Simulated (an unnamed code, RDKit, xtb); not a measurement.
Molecule: BiF3, net charge 0, singlet state. SMILES: [F][Bi]([F])[F]

Atoms: Bi1, F2, F3, F4. Bonds: Bi1-F2, Bi1-F3, Bi1-F4.

Optimised bond lengths (Å) and angles (degrees) at several levels: UFF with RDKit; GFN1-xTB with xtb; B3LYP-D3(BJ)/def2-TZVP with the unnamed code.

```csv
coordinate,UFF,GFN1-xTB,B3LYP-D3(BJ)/def2-TZVP
Bi1-F2,2.090,2.005,2.005
F2-Bi1-F3,90.0,94.6,95.8
```
